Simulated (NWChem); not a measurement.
Species: BH$_{2}$OCl$_{2}$F; SMILES of its parts FB(Cl)Cl.O

```xyz
7

B      0.2230     0.0397     0.1830
F      1.1126     0.0326     1.2024
Cl    -0.6757     1.5758    -0.0458
Cl    -0.7559    -1.4971     0.0304
O      1.2441    -0.0979    -1.1475
H      1.1021    -1.0004    -1.4812
H      2.1541    -0.0462    -0.8132
```
Atoms are numbered in this order, from 1.

All runs: NWChem. Pople sets run with spherical d functions. Geometry: optimised at PBE0/def2-SVP.

### Question
Taking B3LYP/6-311++G** as the yardstick, which of these has the fewest basis functions while keeping “highest occupied level (eV)” within 0.1 eV of it: B3LYP/6-311G**; B3LYP/6-31G*; B3LYP/6-31+G*; B3LYP/3-21G; B3LYP/STO-3G?

### Answer
B3LYP/6-31+G*.
```tsv
level	basis functions	highest occupied level (eV)	relative time (rough)
B3LYP/STO-3G	35	-5.75	1
B3LYP/3-21G	57	-8.11	1
B3LYP/6-31G*	82	-7.99	3
B3LYP/6-31+G*	102	-8.25	6
B3LYP/6-311G**	118	-8.26	5
B3LYP/6-311++G**	140	-8.27	10
```

The yardstick is one finite set, not the basis-set limit.
